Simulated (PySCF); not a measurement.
C4H10B, SMILES CC[B]CC (connectivity only; charge and spin as stated), charge +1, multiplicity 1. Heavy atoms are numbered as in [CH3:1][CH2:2][B:3][CH2:4][CH3:5]. Hydrogens are named by the atom that carries them.

Geometry: PBE0-D3(BJ)/def2-SVP. The spin state was assumed, not searched. The isomer is the one that the SMILES or the coordinates give; other isomers of the formula were not compared. The values are those of a single conformer.

All values below come from PBE/def2-TZVP in PySCF.

ESP charges are fitted to the potential on shells at 1.4 to 2.0 van der Waals radii. Atomic charges (e), one atom of each kind:

```tsv
atom	IAO	meta-Löwdin	Löwdin	ESP fit
C1 (CH3)	-0.41	-0.32	-0.24	-0.41
C2 (CH2)	-0.44	…	-0.18	-0.10
B3	0.67	0.57	0.05	0.41
H on C1	0.17	…	0.14	0.16
H on C2	0.24	…	0.23	0.15
```

Q: Complete the blanks. (The exact figures need the calculation; the answer reports its results.)

A: 
- C2 (CH2), meta-Löwdin: -0.32
- H on C1, meta-Löwdin: 0.14
- H on C2, meta-Löwdin: 0.21

Q: Give the Mayer and Wiberg (Löwdin basis) orders of the bonds. (An estimate is asked for; the answer gives what the named calculation found.)

A: 
```csv
bond,Mayer,Wiberg
C1–C2,0.95,1.20
C2–B3,1.23,1.49
B3–C4,1.23,1.49
C4–C5,0.95,1.20
```
